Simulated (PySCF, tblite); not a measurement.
Isomers of C5H9ClF2O2S, one GFN2-xTB conformer each. Single-point energies are computed at PBE0/pcSseg-1 (PySCF, gas phase, no added dispersion term), electronic only.

```
                           SMILES  GFN2-xTB relative energy (kcal/mol)
CC[C@@H](F)[C@@](C)(F)S(=O)(=O)Cl                                  0.0
         CC(C)CC(F)(F)S(=O)(=O)Cl                                  2.8
```

Conformers: `[CH3:1][CH2:2][C@@H:3]([F:4])[C@@:5]([CH3:6])([F:7])[S:8](=[O:9])(=[O:10])[Cl:11]` with C1–C2–C3–F4 67°, C2–C3–C5–C6 -161°, C3–C5–S8–O9 66°; `[CH3:1][CH:2]([CH3:3])[CH2:4][C:5]([F:6])([F:7])[S:8](=[O:9])(=[O:10])[Cl:11]` with C1–C2–C4–C5 65°, C2–C4–C5–F6 163°, C4–C5–S8–O9 -85°.

Problem. What does PBE0/pcSseg-1 give for the same structures?

Solution. 
```csv
SMILES,PBE0/pcSseg-1 E (Eh),PBE0/pcSseg-1 (kcal/mol),GFN2-xTB (kcal/mol),point group
CC(C)CC(F)(F)S(=O)(=O)Cl,-1403.45200,0.0,2.8,C1
CC[C@@H](F)[C@@](C)(F)S(=O)(=O)Cl,-1403.45074,0.8,0.0,C1
```

GFN2-xTB puts CC[C@@H](F)[C@@](C)(F)S(=O)(=O)Cl lowest instead. As drawn, the lower has two fluorines on one carbon, which the higher lacks. Neighbours under 2.5 kcal/mol apart (CC(C)CC(F)(F)S(=O)(=O)Cl and CC[C@@H](F)[C@@](C)(F)S(=O)(=O)Cl) can change places with a better method, another conformer or zero-point energy.

Problem. Which frontier levels, dipoles and rotational constants go with these structures?

Solution. 
```csv
SMILES,"HOMO (eV, PBE0/pcSseg-1)",LUMO (eV),dipole (D),"A, B, C (MHz)"
CC(C)CC(F)(F)S(=O)(=O)Cl,-9.31,-1.73,3.13,"1447, 602.6, 561.1"
CC[C@@H](F)[C@@](C)(F)S(=O)(=O)Cl,-9.33,-1.77,2.13,"1428, 598.7, 532.7"
```

Problem. What happens when harmonic zero-point energies from GFN2-xTB frequencies are added?

Solution. 
```csv
SMILES,ZPE (kcal/mol),electronic (kcal/mol),with ZPE (kcal/mol)
CC(C)CC(F)(F)S(=O)(=O)Cl,89.6,0.0,0.0
CC[C@@H](F)[C@@](C)(F)S(=O)(=O)Cl,89.2,0.8,0.4
```

The zero-point energies span 0.4 kcal/mol. The order is unchanged.

Wall times with 20 atoms in the input, where recorded: PBE0/pcSseg-1 NMR shielding in PySCF (2 runs), 65 s to 2.8 min each. They ran on one thread of Arm Neoverse V2 (where recorded). The times give a sense of scale. Some hosts were shared, so the times are rough.
